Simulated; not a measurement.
C$_{2}$H$_{4}$CuNS, SMILES `CC#[N+][Cu-][SH]`, 9 atoms. Total charge 0; spin multiplicity 1. For Cu the d shell is correlated and the shells below it are frozen. Scalar relativity is left out up to krypton. All runs use 4 threads of an AMD EPYC 9R45 on a shared host. Correlated methods freeze the cores.

Question: How many basis functions does each run have, and how long does it take? RKS PBE-D4/def2-TZVPP energy and forces; RKS ωB97M-V/def2-TZVPP energy and forces; RKS CAM-B3LYP-D4/def2-TZVPP energy; RKS PBE0-D4/def2-QZVPP energy; RKS SPW92 (LDA)/def2-TZVPP energy; RKS ωB97M-V/def2-QZVPP energy; direct RPA on PBE orbitals with 3s3p of Cu, Zn/def2-TZVPP energy; RHF-CCSD(T) with 3s3p of Cu, Zn/def2-SVP energy; RKS PBE0-D4/def2-SVP energy; RHF-CCSD(T) with 3s3p of Cu, Zn/def2-TZVPP energy; RKS ωB97M-V/def2-SVP energy; RKS PBE0-D4/def2-TZVP relaxation (8 steps). (Best estimate.)

Answer: The calculation gave: Other jobs shared the machine, so times are rough.

```json
{"level": "RKS PBE0-D4/def2-SVP", "job": "energy", "functions": "111", "wall time": "0.75 s", "peak host memory (GiB)": "0.46"}
{"level": "RKS SPW92 (LDA)/def2-TZVPP", "job": "energy", "functions": "255", "wall time": "0.81 s", "peak host memory (GiB)": "0.35"}
{"level": "RKS PBE-D4/def2-TZVPP", "job": "energy and forces", "functions": "255", "wall time": "1.5 s", "peak host memory (GiB)": "0.36"}
{"level": "RKS CAM-B3LYP-D4/def2-TZVPP", "job": "energy", "functions": "255", "wall time": "2.1 s", "peak host memory (GiB)": "0.83"}
{"level": "RKS ωB97M-V/def2-SVP", "job": "energy", "functions": "111", "wall time": "2.5 s", "peak host memory (GiB)": "0.46"}
{"level": "direct RPA on PBE orbitals with 3s3p of Cu, Zn/def2-TZVPP", "job": "energy", "functions": "255", "wall time": "2.5 s", "peak host memory (GiB)": "0.58"}
{"level": "RHF-CCSD(T) with 3s3p of Cu, Zn/def2-SVP", "job": "energy", "functions": "111", "wall time": "3.4 s", "peak host memory (GiB)": "0.53"}
{"level": "RKS PBE0-D4/def2-QZVPP", "job": "energy", "functions": "461", "wall time": "4.3 s", "peak host memory (GiB)": "1.8"}
{"level": "RKS ωB97M-V/def2-TZVPP", "job": "energy and forces", "functions": "255", "wall time": "5.5 s", "peak host memory (GiB)": "1"}
{"level": "RKS ωB97M-V/def2-QZVPP", "job": "energy", "functions": "461", "wall time": "9 s", "peak host memory (GiB)": "2"}
{"level": "RKS PBE0-D4/def2-TZVP", "job": "relaxation (8 steps)", "functions": "199", "wall time": "16 s", "peak host memory (GiB)": "0.61"}
{"level": "RHF-CCSD(T) with 3s3p of Cu, Zn/def2-TZVPP", "job": "energy", "functions": "255", "wall time": "73 s", "peak host memory (GiB)": "5.5"}
```
